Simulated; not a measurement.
The first iterations of a band of CH$_{5}$FOSi (9 atoms, charge 0, multiplicity 1).

All numbers below come from an electronic-structure code, RHF/def2-SVP.

```json
{"movable images": "5", "climbing image": "yes", "spring": "5.0 eV/Å²", "optimiser": "quadratic models (default)", "start path": "straight line", "force threshold": "0.05 eV/Å", "iteration limit": "60", "end points": "relaxed"}
```

First end point:

```xyz
9
Properties=species:S:1:pos:R:3
Si 0.397 0.036 -0.046
O 0.638 -0.315 1.524
C -0.272 -0.409 2.580
H -0.935 -1.267 2.452
H 0.284 -0.533 3.507
H -0.882 0.495 2.661
H 1.698 0.037 -0.719
H -0.335 1.305 -0.204
F -0.524 -1.099 -0.719
```

Last end point:

```xyz
9
Properties=species:S:1:pos:R:3
Si -0.148 0.470 -0.648
O 0.806 -0.085 1.088
C 0.117 -0.505 2.259
H -0.320 -1.489 2.110
H 0.807 -0.510 3.101
H -0.670 0.220 2.435
H 1.582 -0.604 0.925
H -0.878 1.517 0.176
F -1.226 -0.763 -0.412
```

| iteration | highest image above the first end (eV) | largest band force component (eV/Å) |
| --- | --- | --- |
| 1 | 4.542 | 4.807 |
| 2 | 4.229 | 2.454 |
| 3 | 3.909 | 1.207 |
| 4 | 3.646 | 1.241 |
| 5 | 3.403 | 0.780 |
| 6 | 3.270 | 0.775 |
| 7 | 3.182 | 0.707 |
| 8 | 3.087 | 0.653 |
| 9 | 3.035 | 0.528 |
| 10 | 3.041 | 0.514 |
| 11 | 3.007 | 0.433 |
| 12 | 3.028 | 1.613 |
| 13 | 3.137 | 2.454 |

Does the band converge within its limit, and where does its top end?

The run converged. It ended after 39 iterations with the highest image 4.326 eV above the first end. The profile has 2 maxima (images 2, 4) with wells between them (image 3): this band takes more than one step, which may be the mechanism or a detour left from its start path. Neighbouring images differ by up to 4.3 eV, so the band resolves the path poorly. Another band between the same ends (5 images) ends at a top of the same energy, where a vibrational analysis finds 1 clearly imaginary mode. The orbitals stay closed-shell, which can raise the energy where a bond breaks towards radicals; this wasn't checked here.

Time of the run: 3.3 min on 1 thread of Arm Neoverse V2 (shared host), peak memory 0.15 GiB.
